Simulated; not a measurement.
Results of a calculation; reference values are marked as such.
Task: These are the eigenvalues of the occupied orbitals of an atom or ion with whole-number occupations (hartree). Code: a radial shooting solver on a logarithmic mesh with Libxc functionals. Model: scalar-relativistic Kohn-Sham, r2SCAN, spin-polarised, spherical densities, finite nucleus; meta-GGA in the generalised Kohn-Sham scheme; Fermi nuclear charge, rms radius of each element as measured or else 0.836 A^(1/3) + 0.57 fm.

| orbital | eigenvalue |
|---|---|
| 1s down | -4613.904 |
| 1s up | -4613.903 |
| 2s down | -875.1833 |
| 2s up | -875.1828 |
| 2p down | -719.1140 |
| 2p up | -719.1139 |
| 3s up | -224.1584 |
| 3s down | -224.1199 |
| 3p up | -181.0204 |
| 3p down | -180.9800 |
| 3d up | -145.2333 |
| 3d down | -145.2028 |
| 4s up | -58.81762 |
| 4s down | -58.79958 |
| 4p up | -44.69301 |
| 4p down | -44.68155 |
| 4d up | -31.01742 |
| 4d down | -31.00313 |
| 4f up | -16.78835 |
| 4f down | -16.75681 |
| 5s up | -13.63776 |
| 5s down | -13.52840 |
| 5p up | -9.24339 |
| 5p down | -9.08815 |
| 5d up | -4.71691 |
| 5d down | -4.52212 |
| 6s up | -2.46120 |
| 6s down | -2.29247 |
| 6p up | -1.40364 |
| 6p down | -1.28751 |
| 5f up | -0.64061 |

Which element is it, and in what charge state? The configuration may be excited. Open shells, if any, are filled with parallel spins first.

Result: Z = 95, americium, charge +2: Am2+ in [Rn] 5f7. The list shows which subshells hold electrons but not how many an open one holds; the 1s level, -4613.9 hartree, gives Z - s = 96.1 by -(Z - s)^2/2, which with screening and relativity narrows Z to a few neighbours, and the depths of the outer levels then fix element, charge and occupations together.

Run time: the run behind this took 0.28 s of wall time on one thread (processor not recorded).
